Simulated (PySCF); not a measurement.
Species: NbCp2Cl2, C₁₀H₁₀Cl₂Nb (doublet state).
Geometry (PBE0-D3(BJ)/def2-SVP, Å), atoms numbered from 1 in this order:
```
atom  x, y, z in Å
Nb1    0.5462    0.0058   -0.0072
C2    -1.3358    0.1504    1.4098
C3    -0.4439    1.1840    1.7977
C4     0.7082    0.5608    2.3574
C5     0.5297   -0.8341    2.3029
C6    -0.7204   -1.1026    1.6918
H7    -2.3270    0.2915    0.9842
H8    -0.6070    2.2561    1.7038
H9     1.6018    1.0744    2.7037
H10    1.2665   -1.5793    2.5922
H11   -1.1382   -2.0898    1.5006
C12   -1.2316   -0.6211   -1.5099
C13   -0.0362   -1.1740   -2.0123
C14    0.8227   -0.0960   -2.3674
C15    0.1313    1.1185   -2.1235
C16   -1.1257    0.8008   -1.5731
H17   -2.0853   -1.1846   -1.1367
H18    0.2156   -2.2308   -2.0669
H19    1.8450   -0.1872   -2.7282
H20    0.5391    2.1171   -2.2621
H21   -1.8798    1.5188   -1.2546
Cl22   2.2906    1.6860   -0.0102
Cl23   2.2915   -1.6752   -0.0140
```

Level of theory: PBE0-D3(BJ)/def2-SVP geometry optimisation, gas phase, def2 core potentials past Kr (PySCF).

(1) Which atoms are bound to Nb1, and at what distances?

(2) List the angles at Nb1, the widest 15.

(3) Describe the arrangement about Nb1 in numbers.

(4) What are the other bond lengths?

(5) Give some angles away from the centre.

(6) What are the rotational constants (commonest isotopes, rigid rotor)?

Results:

(1) 12 atoms: C2 2.360 Å, C3 2.372 Å, C14 2.379 Å, C6 2.391 Å, C13 2.398 Å, C12 2.411 Å, Cl22 2.422 Å, Cl23 2.423 Å, C16 2.425 Å, C15 2.427 Å, C4 2.434 Å, C5 2.458 Å. The nearest atom not counted as bound is H19, at 3.02 Å.

(2) 
```json
{"angle": "C5–Nb1–C15", "degrees": "167.2", "distance of the outer atoms (Å)": "4.85"}
{"angle": "C4–Nb1–C14", "degrees": "165.0", "distance of the outer atoms (Å)": "4.77"}
{"angle": "C4–Nb1–C13", "degrees": "160.1", "distance of the outer atoms (Å)": "4.76"}
{"angle": "C5–Nb1–C14", "degrees": "156.7", "distance of the outer atoms (Å)": "4.74"}
{"angle": "C3–Nb1–C14", "degrees": "145.6", "distance of the outer atoms (Å)": "4.54"}
{"angle": "C3–Nb1–C13", "degrees": "141.2", "distance of the outer atoms (Å)": "4.50"}
{"angle": "C4–Nb1–C15", "degrees": "138.9", "distance of the outer atoms (Å)": "4.55"}
{"angle": "C6–Nb1–C14", "degrees": "138.3", "distance of the outer atoms (Å)": "4.46"}
{"angle": "C6–Nb1–C15", "degrees": "137.9", "distance of the outer atoms (Å)": "4.50"}
{"angle": "C16–Nb1–Cl23", "degrees": "136.2", "distance of the outer atoms (Å)": "4.50"}
{"angle": "C5–Nb1–C16", "degrees": "135.6", "distance of the outer atoms (Å)": "4.52"}
{"angle": "C4–Nb1–C12", "degrees": "135.6", "distance of the outer atoms (Å)": "4.49"}
{"angle": "C12–Nb1–Cl22", "degrees": "135.3", "distance of the outer atoms (Å)": "4.47"}
{"angle": "C6–Nb1–Cl22", "degrees": "134.7", "distance of the outer atoms (Å)": "4.44"}
{"angle": "C2–Nb1–C14", "degrees": "133.7", "distance of the outer atoms (Å)": "4.36"}
```

(3) Angles from 33.4° to 167.2°. Some of the bound atoms are bonded to each other. The Nb–C distances aren't all alike: 2.360 to 2.458 Å.

(4) C2–C3 and 5 like bonds 1.421 Å; C4–C5, C12–C13, C15–C16 1.408 Å; C12–C16 1.427 Å. (A selection.)

(5) Nb1–C2–C3 73.0°, C3–C2–C6 108.4°, Nb1–C3–C2 72.1°, Nb1–C3–C4 75.2°, Nb1–C4–C3 70.4°.

(6) A = 716.9, B = 626.5, C = 569.2 MHz: an asymmetric top.

Point group: C1 (no symmetry element, even within 0.4 Å). Charge 0, doublet. ⟨S²⟩ = 0.755 (exact for a doublet: 0.75). Whether it is a minimum is left open (no frequencies).

The PBE0-D3(BJ)/def2-SVP geometry optimisation behind this (23 atoms in its input) took 29 min of wall time on one thread of Arm Neoverse V2, with a peak memory of 2 GiB. The host was shared, so the time is rough.
